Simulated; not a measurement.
Reactions of C$_{3}$H$_{6}$BCl (`BC=CCCl`).

Computed with an electronic-structure code on PBE0-D4/def2-TZVP structures; ΔE is electronic, products minus reactants. CCSD(T)/CBS adds triple-zeta CCSD(T) − MP2 to the extrapolated MP2 energy (def2 sets, frozen cores). This one scheme is used for every species, atoms too. For atomizations the MP2-based limit and the directly extrapolated one differ by several kJ/mol either way, and by 10 to 25 for some Ge, Se and Sn compounds, so smaller differences from it don't rank the levels. Double bonds are as drawn, so ΔE can hold a change between cis and trans. No spin–orbit coupling; open shells (•) take unrestricted orbitals. Spin–orbit coupling would lower the free atoms: a little for B, C, Cl. Bonds to Se are less sure, by a few kJ/mol each and by 10 to 20 or more in all where they break to atoms, as the def2 sets lack core-valence functions. Scalar relativity is left out up to krypton. One conformer a species, not always the lowest.

Task: Order these by ΔE at CCSD(T)/CBS, lowest first. (An estimate is asked.)
A. `B/C=C/CCl` → `C[C@@H]1B[C@H]1Cl`
B. `B/C=C/CCl` + `C[SiH2]N` → `BN[SiH2]C` + `C=CCCl`
C. `B/C=C/CCl` → B• + 3 C• + Cl• + 6 H•
D. `B/C=C/CCl` → `C/C=C\BCl`
E. `B/C=C/CCl` + `Cl[SiH2][SeH]` → `B[Se][SiH2]Cl` + `C=CCCl`
F. `B/C=C/CCl` + `BO[SiH3]` → `BOB` + `[SiH3]/C=C\CCl`
G. `B/C=C/CCl` + HCl → `Cl/C=C/CCl` + BH₃

Result: D (-161.6 kJ/mol), B (-116.1 kJ/mol), E (-66.6 kJ/mol), F (+4.0 kJ/mol), A (+71.9 kJ/mol), G (+92.8 kJ/mol), C (+4234.1 kJ/mol).

Largest T1 diagnostic: 0.014, for B•.

Wall-clock times of runs on species here (2 to 12 atoms): PBE0-D4/def2-TZVP relaxation (14 runs), 0.65 to 91 s each; PBE0-D4/def2-TZVP vibrational analysis (10 runs), 1.5 s to 3.8 min each. They ran on 2 to 4 threads of various Arm Neoverse and Intel Xeon processors (where recorded). Some hosts were shared with other jobs. The program was a development build.
